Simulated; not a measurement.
Consider the redistribution: `BN([SiH3])[SiH2]F` + `CC1C[SiH2]1` → `F[SiH2]C1C[SiH2]1` + `BN(C)[SiH3]`.

Calculated with an electronic-structure code (gas phase, PBE0-D4/def2-TZVP geometries, no zero-point term in ΔE). CCSD(T)/CBS is the MP2 limit (def2-TZVPP, def2-QZVPP) plus CCSD(T) − MP2 in def2-TZVPP, frozen cores. Functionals use def2-TZVPP. B3LYP here is the variant with VWN-RPA as its local correlation; programs differ in this. One conformer a species, not always the lowest.

`BN([SiH3])[SiH2]F`:

```xyz
12

B     1.366   -0.861    0.378
N     0.213   -0.101    0.076
Si   -0.345   -0.112   -1.595
Si   -0.625    0.777    1.310
F    -1.999    0.038    1.653
H     1.782   -0.907    1.500
H     1.924   -1.453   -0.505
H    -1.578    0.714   -1.662
H    -0.647   -1.498   -2.022
H     0.694    0.468   -2.480
H    -0.986    2.124    0.814
H     0.202    0.811    2.532
```

`CC1C[SiH2]1`:

```xyz
12

C    -1.006   -1.156    0.223
C    -0.127    0.019    0.570
C    -0.109    1.214   -0.405
Si    1.507    0.327   -0.250
H    -0.877   -1.455   -0.821
H    -2.065   -0.912    0.364
H    -0.774   -2.025    0.843
H    -0.186    0.319    1.614
H    -0.684    1.082   -1.317
H    -0.226    2.203    0.025
H     1.932   -0.568   -1.349
H     2.615    0.951    0.504
```

`F[SiH2]C1C[SiH2]1`:

Cartesian coordinates in Å:
```
F -2.572 -1.117 -0.260
Si -1.218 -1.036 0.596
C -0.308 0.509 0.217
C 1.234 0.512 0.443
Si 0.720 0.648 -1.318
H -1.621 -1.139 2.023
H -0.369 -2.199 0.228
H -0.809 1.427 0.518
H 1.672 -0.418 0.793
H 1.634 1.379 0.957
H 0.792 1.960 -1.991
H 0.845 -0.526 -2.206
```

`BN(C)[SiH3]`:

```xyz
12

B    -0.822    1.412   -0.164
N    -0.056    0.250   -0.058
C     1.334    0.201   -0.497
Si   -0.697   -1.237    0.607
H    -1.959    1.400    0.211
H    -0.327    2.400   -0.630
H     1.630    1.172   -0.891
H     2.001   -0.056    0.332
H     1.473   -0.550   -1.282
H    -0.594   -2.317   -0.411
H    -2.106   -1.028    1.005
H     0.123   -1.646    1.780
```

Question: Is it downhill or uphill in electronic energy at CCSD(T)/CBS, and by how much? (Best estimate.)

Answer: Computed: Uphill: ΔE = +16.6 kcal/mol.

Question: What do these levels give: PBE-D4, B3LYP-D4, ωB97M-V, PBE, r2SCAN, B3LYP, MP2/def2-TZVPP, CCSD(T)/def2-TZVPP, MP2/def2-QZVPP, SCS-MP2/def2-QZVPP, HF/CBS(def2), CCSD/CBS(def2)? (Best estimate.)

Answer: Computed: PBE-D4 14.2, B3LYP-D4 15.9, ωB97M-V 16.1, PBE 14.1, r2SCAN 15.9, B3LYP 15.7, MP2/def2-TZVPP 17.0, CCSD(T)/def2-TZVPP 16.5, MP2/def2-QZVPP 17.1, SCS-MP2/def2-QZVPP 17.1, HF/CBS(def2) 18.5, CCSD/CBS(def2) 16.9 kcal/mol.

Largest T1 diagnostic among the species: 0.012.

In def2-TZVPP, CCSD(T) changes the Hartree–Fock value by −1.8 kcal/mol (the triples alone add −0.3 kcal/mol) and MP2 changes it by −1.3 kcal/mol. From PBE to PBE0 (25 % exact exchange), in def2-TZVPP and without D4, ΔE moves by +1.0 kcal/mol.

Wall times of runs on species here (12 atoms): PBE-D4/def2-TZVPP single point (4 runs), 3 to 4.5 s each; B3LYP-D4/def2-TZVPP single point (4 runs), 6 to 8 s each; wB97M-V/def2-TZVPP single point (4 runs), 13 to 21 s each; MP2/def2-QZVPP single point (4 runs), 28 to 41 s each; PBE0-D4/def2-TZVP relaxation (4 runs), 32 to 60 s each; CCSD(T)/def2-TZVPP single point (4 runs), 2.9 to 11 min each. They ran on 2 to 4 threads of Arm Neoverse V1 or Intel Xeon Platinum 8375C (where recorded). Some hosts were shared, and the program was a development build.
